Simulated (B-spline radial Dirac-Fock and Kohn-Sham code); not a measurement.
Core-hole lifetimes of Cf³⁺

System: californium as Cf³⁺ in the configuration [Rn] 5f8 7p1 (not the ground configuration).

Calculated with an atomic code on a B-spline grid, using one-electron (LDA, Dirac) transition rates at Dirac-Fock energies.

Partial widths are in eV. Coster-Kronig decay leaves a hole in the same principal shell; its rates are the weakest part of the model, often 1.5 to 2.5 times too large and more for N holes. Holes without an open Auger channel, or with an unreliable SCF state, are not listed.

| hole | radiative | Auger | Coster-Kronig | total | fluorescence yield | lifetime (fs) |
| --- | --- | --- | --- | --- | --- | --- |
| K (1s) | 117 | 2.31 | 0 | 119 | 0.981 | 0.00552 |
| L1 (2s) | 3.41 | 2.34 | 11.4 | 17.2 | 0.199 | 0.0383 |
| L2 (2p1/2) | 5.81 | 3.15 | 2.49 | 11.5 | 0.507 | 0.0575 |
| L3 (2p3/2) | 4.81 | 4.93 | 0 | 9.74 | 0.494 | 0.0676 |
| M1 (3s) | 0.173 | 1.81 | 17.9 | 19.9 | 0.00866 | 0.0330 |
| M2 (3p1/2) | 0.182 | 1.90 | 13.6 | 15.7 | 0.0116 | 0.0419 |
| M3 (3p3/2) | 0.206 | 2.80 | 8.73 | 11.7 | 0.0175 | 0.0561 |
| M4 (3d3/2) | 0.277 | 3.86 | 0.395 | 4.53 | 0.0612 | 0.145 |
| M5 (3d5/2) | 0.254 | 4.15 | 0 | 4.41 | 0.0576 | 0.149 |
| N1 (4s) | 0.0114 | 0.559 | 11.5 | 12.0 | 0.000948 | 0.0547 |
| N2 (4p1/2) | 0.0136 | 0.604 | 11.4 | 12.0 | 0.00113 | 0.0547 |
| N3 (4p3/2) | 0.00936 | 0.696 | 8.45 | 9.15 | 0.00102 | 0.0719 |
| N4 (4d3/2) | 0.00635 | 0.823 | 5.16 | 5.99 | 0.00106 | 0.110 |
| N5 (4d5/2) | 0.00488 | 0.942 | 4.74 | 5.69 | 0.000858 | 0.116 |
| N6 (4f5/2) | 0.000222 | 0.582 | 0 | 0.582 | 0.000382 | 1.13 |
| N7 (4f7/2) | 0.000198 | 0.677 | 0 | 0.677 | 0.000292 | 0.972 |
